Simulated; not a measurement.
All-electron atom: the dubnium ion Db2+ in [Rn] 5f14 6d2 7s1 (the NIST ground configuration). Calculated with a radial shooting solver on a logarithmic mesh with Libxc functionals: scalar-relativistic Kohn-Sham, PBE, spin-polarised, spherical densities, finite nucleus; open shells are filled with parallel spins first (spin-orbit coupling, left out, can overturn this in heavy ions); Fermi nuclear charge, rms radius 5.96 fm (estimated from 0.836 A^(1/3) + 0.57 fm).

Local quantities along the radius. ELF = 1/(1 + alpha^2) is the electron localisation function; alpha = (tau - tau_W)/tau_unif compares the Pauli kinetic energy density with that of the uniform gas (summed over spins); 4 pi r^2 rho is in e/bohr; r v_xc is r times the local exchange-correlation potential of spin up (hartree bohr); -r V(r) is the screened charge that the Kohn-Sham potential of spin up presents (atomic units). tau is taken from the large components.

r (bohr)     ELF    alpha  4 pi r^2 rho   r v_xc  -r V(r)
0.0004781  1.000  0.01243         19.46  -0.1499    104.7
0.0006531  1.000  0.01453         28.34  -0.1672    104.5
0.0008922  1.000  0.01751         40.55  -0.1889    104.3
0.001219   1.000  0.02191         56.75  -0.2172    104.0
0.001665   0.999  0.02877         77.22  -0.2528    103.7
0.002257   0.998  0.03984         100.6  -0.2945    103.2
0.003083   0.996  0.06023         125.8  -0.3427    102.5
0.004212   0.990   0.1008         147.5  -0.3933    101.6
0.005754   0.965   0.1907         159.2  -0.4407    100.5
0.007861   0.858   0.4061         156.4  -0.4785    98.97
0.01074    0.563   0.8803         143.2  -0.5044    97.03
0.01467    0.340    1.392         137.2  -0.5290    94.54
0.02004    0.444    1.119         158.8  -0.6221    91.44
0.02738    0.697   0.6600         200.2  -0.7766    87.60
0.03711    0.732   0.6046         213.8  -0.8767    82.99
0.0507     0.465    1.072         182.3  -0.8893    77.31
0.06927    0.388    1.256         176.0  -0.9577    70.67
0.09463    0.673   0.6975         211.3   -1.197    63.16
0.1293     0.559   0.8877         178.1   -1.228    54.83
0.1766     0.351    1.361         140.6   -1.210    45.99
0.2413     0.688   0.6728         161.6   -1.509    37.21
0.3296     0.530   0.9423         103.8   -1.407    28.91
0.4503     0.341    1.391         60.75   -1.270    21.50
0.6103     0.644   0.7443         59.67   -1.493    15.24
0.8338     0.506   0.9884         38.20   -1.409    10.04
1.139      0.485    1.030         20.52   -1.299    6.571
1.556      0.480    1.040         9.364   -1.165    4.541
2.126      0.340    1.393         3.279  -0.9898    3.477
2.904      0.376    1.290         1.094  -0.8153    2.942
3.968      0.256    1.705        0.2500  -0.5544    2.572
5.421      0.029    5.763       0.02286  -0.4208    2.422
7.405      0.000    60.24     0.0005064  -0.1486    2.149

On this mesh the ELF has minima near r = 0.015, 0.059, 0.18, 0.38 bohr, which separate the shells, and maxima near 0.032 (0.75), 0.11 (0.69), 0.28 (0.69), 0.61 (0.64), 1.3 (0.51), 2.9 (0.38).

Self-consistent cycle (total energy in hartree, residual of the potential): 1: -39424.82507, 3e+01; 2: -39446.76527, 1e+01; 3: -39448.39747, 2e+00; 4: -39447.30275, 6e-01; 5: -39447.39906, 1e-01; 6: -39447.41085, 3e-02; 7: -39447.41254, 1e-02; 8: -39447.41254, 1e-03; 9: -39447.41255, 2e-04; 10: -39447.41255, 5e-05; 11: -39447.41255, 5e-06; 12: -39447.41255, 3e-07; 13: -39447.41255, 6e-08; 14: -39447.41255, 2e-08.

The calculation behind this needed 0.49 s on one thread (processor not recorded).
